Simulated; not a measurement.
Question: The mean radii <r> (bohr) of the occupied orbitals of an atom or ion are listed with their occupations. Method: scalar-relativistic Kohn-Sham, r2SCAN, spin-polarised, spherical densities, finite nucleus; meta-GGA in the generalised Kohn-Sham scheme; Fermi nuclear charge, rms radius of each element as measured or else 0.836 A^(1/3) + 0.57 fm; computed with a radial shooting solver on a logarithmic mesh with Libxc functionals.

| orbital | occ. | <r> |
|---|---|---|
| 1s down | 1 | 0.01366 |
| 1s up | 1 | 0.01366 |
| 2s up | 1 | 0.05731 |
| 2s down | 1 | 0.05731 |
| 2p up | 3 | 0.05340 |
| 2p down | 3 | 0.05339 |
| 3s up | 1 | 0.1472 |
| 3s down | 1 | 0.1471 |
| 3p up | 3 | 0.1511 |
| 3p down | 3 | 0.1510 |
| 3d up | 5 | 0.1374 |
| 3d down | 5 | 0.1372 |
| 4s up | 1 | 0.3062 |
| 4s down | 1 | 0.3067 |
| 4p up | 3 | 0.3239 |
| 4p down | 3 | 0.3245 |
| 4d up | 5 | 0.3266 |
| 4d down | 5 | 0.3274 |
| 4f up | 4 | 0.3052 |

Name the element and its charge. Open shells, if any, are filled with parallel spins first.

Answer: Z = 92, uranium, charge +42: U42+ in [Kr] 4d10 4f4. The 1s radius gives Z: for a bare nucleus <r> = (2 gamma + 1)/(2Z) with gamma = sqrt(1 - (Z/c)^2), 0.01349 bohr for Z = 92, and screening makes it slightly larger (0.01366 here). The occupations add up to 50, and the charge is Z minus that.

Run time: the run behind this needed 0.17 s (wall time) on one thread (processor not recorded).
